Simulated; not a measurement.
Reactions of `C=CC(N)[SeH]`.

Gas-phase electronic energies from the program, PBE0-D4/def2-TZVP geometries. CCSD(T)/CBS is the MP2 limit (def2-TZVPP, def2-QZVPP) plus CCSD(T) − MP2 in def2-TZVPP, frozen cores. This one scheme is used for every species. Functionals use def2-TZVPP. B3LYP here is the variant with VWN-RPA as its local correlation; programs differ in this. Elements past krypton have def2 core potentials. For Ga, Ge, Se, Te outer-core shells are correlated without core-valence functions, which leaves a few kJ/mol of doubt a bond. Scalar relativity is left out up to krypton. One conformer a species, not always the lowest. Close contacts that the SMILES don't draw, and that count in the energies: Se···Al 2.70 Å in `[AlH2][CH2][SiH2][SeH]`.

```json
{"reaction": "`C=CC(N)[SeH]` + `C[O][GeH]([F])[Cl]` → `C[O][Ge]([F])([Cl])[SeH]` + `C=CCN`", "B3LYP-D4 (kJ/mol)": "-95"}
{"reaction": "`C=CC(N)[SeH]` + `BN[SiH3]` → `BN([SiH3])C=C` + `NC[SeH]`", "B3LYP-D4 (kJ/mol)": "24"}
{"reaction": "`C=CC(N)[SeH]` + `[CH3][GaH][CH3]` → `[CH3][Ga]([CH3])[SeH]` + `C=CCN`", "B3LYP-D4 (kJ/mol)": "-152"}
{"reaction": "`C=CC(N)[SeH]` + `OPO` → `OP(O)[SeH]` + `C=CCN`", "B3LYP-D4 (kJ/mol)": "-61"}
{"reaction": "`C=CC(N)[SeH]` + `CC(O)F` → `C=COC(C)F` + `NC[SeH]`", "B3LYP-D4 (kJ/mol)": "35"}
{"reaction": "`C=CC(N)[SeH]` + `CC[TeH]` → `CC([SeH])[TeH]` + `C=CCN`", "B3LYP-D4 (kJ/mol)": "18"}
{"reaction": "`C=CC(N)[SeH]` + `[AlH2][CH2][SiH3]` → `[AlH2][CH2][SiH2][SeH]` + `C=CCN`", "B3LYP-D4 (kJ/mol)": "-122"}
{"reaction": "`C=CC(N)[SeH]` + `COCO` → `COC(O)[SeH]` + `C=CCN`", "B3LYP-D4 (kJ/mol)": "23"}
```

Problem. Give the CCSD(T)/CBS values in the same order. (Estimate.)

Solution. The calculation gave: -92, 30, -155, -55, 44, 13, -131, 24 kJ/mol.

Largest T1 diagnostic: 0.013, for `OPO`.

Wall times of runs on species here (6 to 13 atoms): PBE0-D4/def2-TZVPP single point (19 runs), 1 to 10 s each on 2 to 4 threads, plus one NVIDIA H100 GPU for 2 of the runs; PBE0-D4/def2-TZVP vibrational analysis (16 runs), 31 s to 4.3 min each on 2 to 4 threads, plus one NVIDIA H100 GPU for one of the runs. They ran on various AMD EPYC, Arm Neoverse and Intel Xeon processors (where recorded). Some hosts and some GPUs were shared, so the times are rough. The program was a development build.
